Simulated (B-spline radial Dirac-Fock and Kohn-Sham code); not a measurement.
Bk³⁶⁺: scattering cross sections and density moments

System: the Bk³⁶⁺ ion, 1s2 2s2 2p6 3s2 3p6 3d10 4s2 4p6 4d10 4f14 5s1.

The computed values come from an atomic code on a B-spline grid: Dirac-Fock densities.

```
Sum of ⟨r⟩                          : 13.35 bohr
Sum of ⟨r²⟩                         : 4.302 bohr²
Sum of ⟨1/r⟩                        : 823.18 per bohr
Langevin diamagnetic susceptibility : -3.41 × 10⁻⁶ cm³/mol
Lamb shielding (α²/3)Σ⟨1/r⟩         : 14610 ppm
```

Coherent scattering is the Thomson cross section weighted by f₀², without anomalous dispersion; incoherent scattering is Klein-Nishina weighted by S. The Lamb formula is the non-relativistic shielding expression. Electron correlation is left out. A dash stands where the photon energy is too low for the impulse approximation behind that column.

```csv
hν (keV),coherent (b),incoherent (b),incoherent per electron (b)
1,2467,–,–
5,2281,1.198,0.0196
8.0478,2024,2.709,0.0444
10,1838,3.790,0.0621
17.4793,1197,7.870,0.129
30,633.3,13.13,0.215
100,106.8,22.02,0.361
500,6.169,16.80,0.275
```

Incoherent scattering overtakes coherent scattering between 100 and 500 keV.
